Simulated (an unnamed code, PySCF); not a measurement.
Species: CHClF₂, charge 0, singlet. CHClF2 (chloro(difluoro)methane, SMILES FC(F)Cl).
B3LYP-D3(BJ)/def2-TZVP minimum from the unnamed code:
```xyz
5

F     -0.9293     1.1547    -0.2887
C     -0.4772     0.0446     0.3178
F     -1.0941    -1.0146    -0.2314
Cl     1.2802    -0.0951     0.0818
H     -0.6909     0.0890     1.3835
```
Charge 0, spin multiplicity 1.

Wanted: enthalpy of formation at 298 K (by atomisation, with ideal-gas terms from PySCF's Hessian at B3LYP-D3(BJ)/def2-TZVP and the atoms' measured values of the G2/97 table; no spin-orbit terms), in kJ/mol. UHF or UKS for unpaired electrons; spin-orbit terms are left out. CBS(X,Y): correlation extrapolated as X^-3, Hartree-Fock from the larger set (Q,5: extrapolated as (X+1)exp(-9√X)). A bracket is a step between two methods taken in the basis named. The functionals are non-relativistic, so their misses hold any scalar relativity. '+ core + X2C': CCSD(T) terms for core correlation (cc-pwCVTZ, 1s frozen past Ne) and scalar relativity (cc-pVTZ-DK). Where a partner has so few electrons that a lower coupled-cluster level is exact, that level stands in.

Measured: -115.4 kcal/mol, -482.8 kJ/mol (Active Thermochemical Tables 1.112 (ions: stationary electron), as tabulated in the package chemicals); atomic spin-orbit terms, which the calculations lack, would raise the computed values.

### Question
How far off this value is PBE/def2-TZVPD (unnamed code), in which direction, and which of these levels come nearer: r2SCAN/def2-TZVPD, B3LYP/def2-TZVPD, PBE0/def2-TZVPD, CCSD(T)/CBS(cc-pV(Q+d)Z,cc-pV(5+d)Z) + core + X2C?

### Answer
PBE gives -569.6 kJ/mol, 86.8 kJ/mol below it. Errors of the others: r2SCAN/def2-TZVPD (unnamed code) -21.1; B3LYP/def2-TZVPD (unnamed code) 23.4; PBE0/def2-TZVPD (unnamed code) -12.3; CCSD(T)/CBS(cc-pV(Q+d)Z,cc-pV(5+d)Z) + core + X2C (unnamed code) -9.4; CCSD(T)/CBS(cc-pV(Q+d)Z,cc-pV(5+d)Z) + [CCSDT(Q) - CCSD(T)]/cc-pV(D+d)Z + core + X2C (unnamed code) -12.0 kJ/mol. Nearer than PBE: r2SCAN/def2-TZVPD, B3LYP/def2-TZVPD, PBE0/def2-TZVPD, CCSD(T)/CBS(cc-pV(Q+d)Z,cc-pV(5+d)Z) + core + X2C, CCSD(T)/CBS(cc-pV(Q+d)Z,cc-pV(5+d)Z) + [CCSDT(Q) - CCSD(T)]/cc-pV(D+d)Z + core + X2C. Much of the coupled-cluster levels' miss comes from the atomic spin-orbit terms of C, F and Cl, which are left out here and would raise all the computed values.
